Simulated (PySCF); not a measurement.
# Working out the ionisation energy of Ar²⁺

Ar²⁺ [Ne] 3s2 3p4 (3P) → Ar³⁺ [Ne] 3s2 3p3 (4S). Computed with PySCF 2.14 in aug-cc-pCVTZ-DK with one added diffuse shell each of s, p, d, f type (9s8p6d4f, 91 functions), with the spin-free X2C one-electron Hamiltonian (Gaussian nucleus). Frozen: [Ne]. Energies in hartree (1 hartree = 27.21139 eV):

```tsv
part	Ar²⁺ (lower)	Ar³⁺ (upper)
UHF	-527.119071	-525.671580
CCSD correlation	-0.160493	-0.125965
(T)	-0.004298	-0.003261
```

What does Hartree-Fock give?

(-525.671580) − (-527.119071) = 1.447491 hartree = 39.388 eV.

What do CCSD and CCSD(T) give?

The CCSD correlation energies differ by 0.034528 hartree = 0.940 eV and the triples by 0.001037 hartree = 0.028 eV, so CCSD gives 40.328 eV and CCSD(T) 40.356 eV.

A first-order spin-orbit estimate adds 0.063 eV to CCSD(T) (valence), giving 40.419 eV against 40.735 ± 0.012 eV (semi-empirical (NIST evaluation); NIST Atomic Spectra Database, ionization energies).

What remains against the reference includes basis incompleteness, the frozen core and higher excitations.
